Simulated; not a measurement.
Cm3.75+, 92.25 electrons, occupied as [Hg] 5f(up 3.5, down 3.5) 6p(up 2.75, down 2.5) (fractional occupations, a model configuration). Calculated with a radial shooting solver on a logarithmic mesh with Libxc functionals: scalar-relativistic Kohn-Sham, PBE, spin-polarised, spherical densities, point nucleus.

Radial electron density D(r) = 4 pi r^2 rho(r):

```
   r/bohr * D(r) (the largest magnitude, 189, reaches the edge; | marks zero)
0.0008114 |     *
 0.001082 |        *
 0.001455 |            *
 0.001941 |                 *
 0.002609 |                      *
  0.00348 |                             *
 0.004679 |                                   *
  0.00624 |                                       *
  0.00839 |                                        *
  0.01119 |                                      *
  0.01492 |                                   *
  0.02007 |                                     *
  0.02676 |                                             *
  0.03598 |                                                      *
  0.04799 |                                                    *
  0.06452 |                                            *
  0.08606 |                                               *
   0.1157 |                                                     *
   0.1543 |                                         *
   0.2075 |                                 *
   0.2767 |                                       *
    0.372 |                          *
   0.4962 |             *
   0.6671 |            *
   0.8898 |        *
    1.196 |    *
    1.596 |  *
    2.145 |*
    2.861 *
    3.847 *
    5.131 *
```

D(r) has 4 maxima, at r = 0.00781, 0.0396, 0.112, 0.272 bohr, and minima at 0.0162, 0.0705, 0.196 bohr, inside which lie 1.83, 10.82, 30.23 electrons.

Run time: the calculation behind this took 0.29 s on one thread (processor not recorded).
